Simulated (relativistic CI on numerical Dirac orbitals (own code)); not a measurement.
Energy levels of Sg63+

Calculated at this level of theory: Dirac-Coulomb-Breit CI, orbitals from a KLI potential per configuration, model QED (radiative potential, 1s self-energy scaled to tabulated hydrogen-like ionisation energies), unscaled Slater integrals (own radial code, finite nucleus).

Configurations in the expansion (outside the closed core [Ar] 3d10): 4s²4p⁶4d⁷, 4s²4p⁶4d⁶4f, 4s²4p⁵4d⁸, 4s²4p⁵4d⁷4f, 4s4p⁶4d⁸, 4s4p⁶4d⁷4f, 4s²4p⁶4d⁶5s, 4s²4p⁶4d⁵4f5s, 4s²4p⁶4d⁶5p, 4s²4p⁵4d⁷5s, 4s²4p⁶4d⁶5f, 4s²4p⁶4d⁵5s5p, 4p⁶4d⁸4f, 4s²4p⁶4d⁶6s, 4s4p⁶4d⁷5s, 4p⁶4d⁹, 4p⁵4d¹⁰, 4p⁵4d⁹4f, 4s²4p⁶4d⁵5s², 4s²4p⁶4d⁴4f5s², 4s²4p⁵4d⁵4f5s², 4s4p⁶4d⁵4f5s², 4p⁶4d⁸5s, 4p⁵4d⁹5s, 4p⁵4d⁸4f5s, 4p⁶4d⁷5s², 4p⁶4d⁶4f5s², 4p⁵4d⁸5s², 4p⁵4d⁷4f5s². Double excitations out of closed p, d and f shells are left out; levels of such configurations are missing from the list, as are those of other unlisted configurations, and high levels can miss mixing partners.

The lowest level is 4s²4p⁶4d⁷ ⁴F9/2, with 52 % of that term; Hund's rules for 4s²4p⁶4d⁷ give ⁴F with J = 9/2, in agreement.

| No. | Configuration | Term | J | E (10³ cm⁻¹) | % | Landé g | Lifetime (s) | jj configuration (%) |
| --- | --- | --- | --- | --- | --- | --- | --- | --- |
| 1 | 4s²4p⁶4d⁷ | ⁴F | 9/2 | 0.0 | 52 | 1.201 |  | 4d5/2^3 (99) |
| 2 | 4s²4p⁶4d⁷ | ²P | 3/2 | 72.0 | 49 | 1.199 |  | 4d5/2^3 (99) |
| 3 | 4s²4p⁶4d⁷ | ²D | 5/2 | 121.7 | 53 | 1.201 | 1.32e-01 | 4d5/2^3 (99) |
| 4 | 4s²4p⁶4d⁷ | ⁴F | 7/2 | 920.8 | 81 | 1.165 | 5.08e-08 | 4d3/2^3 4d5/2^4 (99) |
| 5 | 4s²4p⁶4d⁷ | ⁴F | 9/2 | 955.2 | 41 | 1.115 | 9.35e-08 | 4d3/2^3 4d5/2^4 (99) |
| 6 | 4s²4p⁶4d⁷ | ⁴P | 3/2 | 977.7 | 38 | 1.052 | 5.40e-08 | 4d3/2^3 4d5/2^4 (99) |
| 7 | 4s²4p⁶4d⁷ | ⁴P | 5/2 | 989.2 | 56 | 1.368 | 9.31e-08 | 4d3/2^3 4d5/2^4 (99) |
| 8 | 4s²4p⁶4d⁷ | ²P | 1/2 | 995.7 | 51 | 1.625 | 7.70e-08 | 4d3/2^3 4d5/2^4 (100) |
| 9 | 4s²4p⁶4d⁷ | ²H | 11/2 | 1001.5 | 100 | 1.080 | 1.08e-06 | 4d3/2^3 4d5/2^4 (100) |
| 10 | 4s²4p⁶4d⁷ | ²F | 7/2 | 1045.4 | 62 | 1.046 | 4.41e-07 | 4d3/2^3 4d5/2^4 (99) |
| 11 | 4s²4p⁶4d⁷ | ²F | 5/2 | 1061.9 | 55 | 1.023 | 2.15e-07 | 4d3/2^3 4d5/2^4 (99) |
| 12 | 4s²4p⁶4d⁷ | ²D | 3/2 | 1174.1 | 88 | 0.813 | 1.65e-07 | 4d3/2^3 4d5/2^4 (99) |
| 13 | 4s²4p⁶4d⁷ | ⁴F | 5/2 | 1881.0 | 70 | 1.076 | 2.91e-08 | 4d3/2^2 4d5/2^5 (99) |
| 14 | 4s²4p⁶4d⁷ | ⁴P | 3/2 | 1904.6 | 37 | 1.133 | 3.42e-08 | 4d3/2^2 4d5/2^5 (99) |
| 15 | 4s²4p⁶4d⁷ | ²H | 9/2 | 1930.6 | 55 | 1.004 | 5.51e-08 | 4d3/2^2 4d5/2^5 (100) |
| 16 | 4s²4p⁶4d⁷ | ⁴P | 1/2 | 1937.4 | 51 | 1.692 | 4.53e-08 | 4d3/2^2 4d5/2^5 (100) |
| 17 | 4s²4p⁶4d⁷ | ²G | 7/2 | 1943.2 | 48 | 1.025 | 5.48e-08 | 4d3/2^2 4d5/2^5 (99) |
| 18 | 4s²4p⁶4d⁷ | ²D | 5/2 | 2083.1 | 63 | 1.164 | 4.74e-08 | 4d3/2^2 4d5/2^5 (99) |
| 19 | 4s²4p⁶4d⁶4f | ⁴G° | 9/2 | 2786.2 | 22 | 1.077 | 8.99e-11 | 4d5/2^2 4f5/2 (99) |
| 20 | 4s²4p⁶4d⁶4f | ⁴F° | 7/2 | 2824.1 | 21 | 1.137 | 5.38e-11 | 4d5/2^2 4f5/2 (98) |
| 21 | 4s²4p⁶4d⁶4f | ⁴H° | 11/2 | 2824.8 | 21 | 1.105 | 9.55e-10 | 4d5/2^2 4f5/2 (96) |
| 22 | 4s²4p⁶4d⁶4f | ⁴D° | 5/2 | 2844.6 | 20 | 1.205 | 1.07e-10 | 4d5/2^2 4f5/2 (98) |
| 23 | 4s²4p⁶4d⁶4f | ⁴D° | 3/2 | 2851.0 | 25 | 1.081 | 5.88e-10 | 4d5/2^2 4f5/2 (99) |
| 24 | 4s²4p⁶4d⁶4f | ⁴D° | 1/2 | 2852.9 | 55 | 0.363 | 9.69e-11 | 4d5/2^2 4f5/2 (98) |
| 25 | 4s²4p⁶4d⁶4f | ²F° | 5/2 | 2874.6 | 24 | 1.018 | 1.51e-10 | 4d5/2^2 4f5/2 (99) |
| 26 | 4s²4p⁶4d⁶4f | ²I° | 13/2 | 2874.7 | 24 | 1.075 | 2.23e-05 | 4d5/2^2 4f5/2 (98) |
| 27 | 4s²4p⁶4d⁷ | ²D | 3/2 | 2883.2 | 49 | 0.812 | 2.28e-08 | 4d3/2 4d5/2^6 (99) |
| 28 | 4s²4p⁶4d⁶4f | ⁴P° | 3/2 | 2890.4 | 18 | 1.332 | 5.11e-11 | 4d5/2^2 4f5/2 (97) |
| 29 | 4s²4p⁶4d⁶4f | ²H° | 9/2 | 2902.4 | 24 | 1.039 | 2.75e-08 | 4d5/2^2 4f5/2 (98) |
| 30 | 4s²4p⁶4d⁶4f | ²G° | 7/2 | 2925.4 | 21 | 1.044 | 9.80e-10 | 4d5/2^2 4f5/2 (96) |
| 31 | 4s²4p⁶4d⁶4f | ²F° | 5/2 | 3027.6 | 33 | 0.897 | 4.02e-10 | 4d5/2^2 4f5/2 (95) |
| 32 | 4s²4p⁶4d⁶4f | ⁴H° | 13/2 | 3119.7 | 39 | 1.168 | 1.09e-06 | 4d5/2^2 4f7/2 (98) |
| 33 | 4s²4p⁶4d⁶4f | ²F° | 7/2 | 3129.5 | 29 | 1.180 | 2.76e-11 | 4d5/2^2 4f7/2 (97) |
| 34 | 4s²4p⁶4d⁶4f | ⁴I° | 15/2 | 3146.8 | 43 | 1.174 | 3.91e-06 | 4d5/2^2 4f7/2 (99) |
| 35 | 4s²4p⁶4d⁶4f | ⁴F° | 9/2 | 3160.0 | 25 | 1.183 | 6.22e-12 | 4d5/2^2 4f7/2 (84) |
| 36 | 4s²4p⁶4d⁶4f | ⁴G° | 11/2 | 3181.8 | 38 | 1.178 | 2.86e-10 | 4d5/2^2 4f7/2 (95) |
| 37 | 4s²4p⁶4d⁶4f | ²P° | 1/2 | 3185.9 | 30 | 1.263 | 1.34e-11 | 4d5/2^2 4f7/2 (83) |
| 38 | 4s²4p⁶4d⁶4f | ²D° | 3/2 | 3187.7 | 30 | 1.118 | 2.51e-11 | 4d5/2^2 4f7/2 (93) |
| 39 | 4s²4p⁶4d⁶4f | ⁴F° | 9/2 | 3210.5 | 31 | 1.172 | 2.80e-11 | 4d5/2^2 4f7/2 (98) |
| 40 | 4s²4p⁶4d⁶4f | ²D° | 5/2 | 3252.8 | 18 | 1.146 | 5.05e-12 | 4d5/2^2 4f7/2 (75) |
| 41 | 4s²4p⁶4d⁶4f | ⁴G° | 11/2 | 3278.4 | 22 | 1.146 | 1.22e-12 | 4d5/2^2 4f7/2 (78) |
| 42 | 4s²4p⁶4d⁶4f | ²D° | 3/2 | 3332.9 | 24 | 1.191 | 1.47e-12 | 4d5/2^2 4f7/2 (89) |
| 43 | 4s²4p⁶4d⁶4f | ²F° | 7/2 | 3336.8 | 22 | 1.151 | 2.88e-12 | 4d5/2^2 4f7/2 (69) |
| 44 | 4s²4p⁶4d⁶4f | ²F° | 5/2 | 3336.9 | 20 | 1.147 | 2.40e-12 | 4d5/2^2 4f7/2 (82) |
| 45 | 4s²4p⁶4d⁶4f | ²F° | 7/2 | 3355.2 | 27 | 1.155 | 8.18e-12 | 4d5/2^2 4f7/2 (95) |
| 46 | 4s²4p⁵4d⁸ | ⁴G° | 11/2 | 3403.1 | 74 | 1.221 | 3.94e-12 | 4p3/2^3 4d5/2^4 (86) |
| 47 | 4s²4p⁵4d⁸ | ⁴F° | 9/2 | 3467.5 | 39 | 1.211 | 1.38e-12 | 4p3/2^3 4d5/2^4 (69) |
| 48 | 4s²4p⁵4d⁸ | ²D° | 5/2 | 3468.4 | 36 | 1.138 | 1.41e-12 | 4p3/2^3 4d5/2^4 (65) |
| 49 | 4s²4p⁵4d⁸ | ²F° | 7/2 | 3485.7 | 35 | 1.218 | 1.90e-12 | 4p3/2^3 4d5/2^4 (71) |
| 50 | 4s²4p⁵4d⁸ | ²P° | 1/2 | 3526.4 | 35 | 1.190 | 1.30e-12 | 4p3/2^3 4d5/2^4 (63) |
| 51 | 4s²4p⁵4d⁸ | ²F° | 7/2 | 3531.1 | 27 | 1.210 | 1.41e-12 | 4p3/2^3 4d5/2^4 (59) |
| 52 | 4s²4p⁵4d⁸ | ²P° | 3/2 | 3591.2 | 26 | 1.247 | 1.43e-12 | 4p3/2^3 4d5/2^4 (59) |
| 53 | 4s²4p⁵4d⁸ | ²D° | 5/2 | 3610.5 | 40 | 1.164 | 1.75e-12 | 4p3/2^3 4d5/2^4 (70) |
| 54 | 4s²4p⁵4d⁸ | ²P° | 3/2 | 3629.3 | 53 | 1.316 | 3.70e-12 | 4p3/2^3 4d5/2^4 (87) |
| 55 | 4s²4p⁶4d⁶4f | ⁶G° | 7/2 | 3679.8 | 28 | 1.019 | 3.40e-11 | 4d3/2^3 4d5/2^3 4f5/2 (97) |
| 56 | 4s²4p⁶4d⁶4f | ⁴I° | 9/2 | 3692.0 | 23 | 1.035 | 1.54e-10 | 4d3/2^3 4d5/2^3 4f5/2 (98) |
| 57 | 4s²4p⁶4d⁶4f | ⁶F° | 5/2 | 3702.4 | 25 | 1.091 | 3.24e-11 | 4d3/2^3 4d5/2^3 4f5/2 (97) |
| 58 | 4s²4p⁶4d⁶4f | ⁶D° | 1/2 | 3710.0 | 41 | 2.192 | 1.44e-10 | 4d3/2^3 4d5/2^3 4f5/2 (98) |
| 59 | 4s²4p⁶4d⁶4f | ⁶D° | 3/2 | 3712.4 | 23 | 1.260 | 2.12e-11 | 4d3/2^3 4d5/2^3 4f5/2 (96) |
| 60 | 4s²4p⁶4d⁶4f | ⁴I° | 11/2 | 3719.3 | 30 | 1.043 | 1.20e-10 | 4d3/2^3 4d5/2^3 4f5/2 (97) |
| 61 | 4s²4p⁶4d⁶4f | ⁴H° | 7/2 | 3732.6 | 22 | 1.097 | 7.65e-11 | 4d3/2^3 4d5/2^3 4f5/2 (98) |
| 62 | 4s²4p⁶4d⁶4f | ⁴F° | 3/2 | 3733.9 | 36 | 0.608 | 4.73e-11 | 4d3/2^3 4d5/2^3 4f5/2 (97) |
| 63 | 4s²4p⁶4d⁶4f | ⁴H° | 9/2 | 3735.6 | 20 | 1.096 | 2.09e-10 | 4d3/2^3 4d5/2^3 4f5/2 (97) |
| 64 | 4s²4p⁶4d⁶4f | ⁴K° | 13/2 | 3742.4 | 22 | 1.044 | 4.35e-10 | 4d3/2^3 4d5/2^3 4f5/2 (98) |
| 65 | 4s²4p⁶4d⁶4f | ²I° | 11/2 | 3746.5 | 26 | 1.055 | 6.85e-11 | 4d3/2^3 4d5/2^3 4f5/2 (98) |
| 66 | 4s²4p⁶4d⁶4f | ⁴D° | 5/2 | 3749.5 | 21 | 1.316 | 5.75e-11 | 4d3/2^3 4d5/2^3 4f5/2 (97) |
| 67 | 4s²4p⁶4d⁶4f | ⁴K° | 15/2 | 3761.1 | 28 | 1.025 | 6.17e-07 | 4d3/2^3 4d5/2^3 4f5/2 (99) |
| 68 | 4s²4p⁶4d⁶4f | ²L° | 17/2 | 3765.3 | 36 | 1.021 | 1.02e-04 | 4d3/2^3 4d5/2^3 4f5/2 (100) |
| 69 | 4s²4p⁶4d⁶4f | ⁴H° | 7/2 | 3765.8 | 17 | 1.081 | 8.18e-11 | 4d3/2^3 4d5/2^3 4f5/2 (97) |
| 70 | 4s²4p⁶4d⁶4f | ⁴H° | 13/2 | 3773.1 | 23 | 1.066 | 1.24e-09 | 4d3/2^3 4d5/2^3 4f5/2 (98) |

Energies count from the lowest computed level; ° marks odd parity; lifetimes are radiative, by E1, M1, E2, M2, E3 decay to levels of this space only; some are left blank where a channel outside the calculation adds to the decay or the decay crosses a small, uncertain gap. Filled j subshells are mostly left out of the jj labels.

The mean weight of the leading LS term, summed over parents, in these 70 levels is 37 %, and that of the leading jj configuration (from the same eigenvectors) 93 %, so jj coupling describes them better and the LS labels are nominal.

At this charge energies of transitions that change n are usually good to better than 1 %, and those within a shell (Δn = 0) to a few per cent.

LS names give the leading component of a level, which can be under half, so a name can repeat, a term be missing and a line seem to break the LS rules.

Timing: the calculation behind this took 21 s (wall time) on one thread of Arm Neoverse N1. The host was shared with other jobs, which can slow a run.
